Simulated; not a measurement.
Input:

```yaml
crystal:
  lattice:
    - [7.67918, 0.0, 0.0]
    - [3.83959, 6.650365, 0.0]
    - [0.0, 0.0, 19.128765]
  atoms:
    - { symbol: H, position: [0.1666667, 0.1666667, 0.0522773] }
    - { symbol: H, position: [0.6666667, 0.1666667, 0.0522773] }
    - { symbol: H, position: [0.1666667, 0.6666667, 0.0522773] }
    - { symbol: H, position: [0.6666667, 0.6666667, 0.0522773] }
    - { symbol: Si, position: [0.1666667, 0.1666667, 0.1306932] }
    - { symbol: Si, position: [0.6666667, 0.1666667, 0.1306932] }
    - { symbol: Si, position: [0.1666667, 0.6666667, 0.1306932] }
    - { symbol: Si, position: [0.6666667, 0.6666667, 0.1306932] }
    - { symbol: Si, position: [-0.1666667, 0.3333333, 0.1716657] }
    - { symbol: Si, position: [0.3333333, 0.3333333, 0.1716657] }
    - { symbol: Si, position: [-0.1666667, 0.8333333, 0.1716657] }
    - { symbol: Si, position: [0.3333333, 0.8333333, 0.1716657] }
    - { symbol: Si, position: [-0.1666667, 0.3333333, 0.2945832] }
    - { symbol: Si, position: [0.3333333, 0.3333333, 0.2945832] }
    - { symbol: Si, position: [-0.1666667, 0.8333333, 0.2945832] }
    - { symbol: Si, position: [0.3333333, 0.8333333, 0.2945832] }
    - { symbol: Si, position: [0.0, 0.0, 0.3355556] }
    - { symbol: Si, position: [0.5, 0.0, 0.3355556] }
    - { symbol: Si, position: [0.0, 0.5, 0.3355556] }
    - { symbol: Si, position: [0.5, 0.5, 0.3355556] }
    - { symbol: F, position: [0.5, 0.0, 0.4249498] }
    - { symbol: F, position: [0.0, 0.5, 0.4249498] }
    - { symbol: F, position: [0.5, 0.5, 0.4249498] }
    - { symbol: Si, position: [0.2587991, -0.0105922, 0.5075479], spin: 1.0 }
    - { symbol: H, position: [0.2131666, -0.1651707, 0.4817836] }
    - { symbol: H, position: [0.4588421, -0.056207, 0.4817836] }
    - { symbol: H, position: [0.1043401, 0.1894373, 0.4817836] }
    - { symbol: H, position: [0.2587991, -0.0105922, 0.5849183] }
magnetization:
  spin_polarized: true
basis:
  ecutwfc: 500.0
kpoints:
  mp_grid: { grid: [2, 2, 1] }
hamiltonian:
  xc: r2scan
  pseudopotentials: { kind: paw, paw: { folder: soft_1 } }
scf:
  occupations: { method: gaussian, width: 0.02 }
  lower_state_search: "off"
relax:
  f_tol: 0.03
  max_steps: 60
  adjacent_minimum: "off"
  constraints: [{ sites: [0, 1, 2, 3, 4, 5, 6, 7] }]
output:
  write_density: true
  write_potential: true
  elf: true
  volumetric_format: npy
```

Run as:

```bash
$ dft run input.yaml --threads 4 --pin off --max-ram 10240MiB --backend cpu --events-out ev --progress --plain --runs-dir out
```

Hardware: 4 threads of Arm Neoverse V1 (shared host).

Roughly how long does this run take, and how much memory?

23 min, with a peak of 4.1 GiB, for 20 ionic steps.
